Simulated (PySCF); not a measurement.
# MP2, SCS-MP2 and SOS-MP2 from spin components

System: C₄H₁₀N, charge -1, singlet, at a GFN2-xTB geometry (a state made from the parent by changing its charge). Level: MP2/3-21G run with PySCF. Sums are taken with unrounded values, so a last digit can differ.

Here is a job for PySCF.
```python
from pyscf import gto, scf, mp

mol = gto.Mole()
mol.atom = '''
    C     0.15440804    1.18134810   -0.96239421
    C     0.06778633    0.03155092    0.15198569
    C     0.56023097   -1.27711939   -0.63303642
    C    -1.43442923   -0.17806727    0.43828225
    N     0.71118369    0.29712686    1.34158682
    H    -0.42593634    0.94049952   -1.85776302
    H    -0.21990730    2.11265907   -0.53884290
    H     1.19501760    1.33253437   -1.25114456
    H     0.48167996   -2.13754304    0.03055132
    H    -0.02804130   -1.46994095   -1.53483936
    H     1.60655609   -1.16055783   -0.91714815
    H    -1.55664959   -1.00502235    1.13476618
    H    -1.84095740    0.71730888    0.90402763
    H    -1.99577242   -0.39299557   -0.47436745
    H     1.71774819    0.43689573    1.14462862
'''
mol.basis = '3-21g'
mol.charge = -1
mol.verbose = 5
mol.build()

mf = scf.RHF(mol)
mf.kernel()

pt = mp.MP2(mf)
pt.kernel()
print('E(MP2) = %.10f' % pt.e_tot)
```

It gave an SCF energy of -210.445070 Eh, a same-spin correlation energy of -0.108254 Eh and an opposite-spin one of -0.381393 Eh.

Question: Work out the MP2, SCS-MP2 (6/5 and 1/3) and SOS-MP2 (1.3 and 0) correlation and total energies.

Answer: MP2: -0.381393 + (-0.108254) = -0.489647 Eh, total -210.934717 Eh, as the program printed. SCS-MP2: 1.2 × (-0.381393) + (-0.108254)/3 = -0.493756 Eh, total -210.938826 Eh. SOS-MP2: 1.3 × (-0.381393) = -0.495811 Eh, total -210.940881 Eh. Opposite spins carry 78 % of the MP2 correlation; same-spin pairs are already kept apart by exchange.
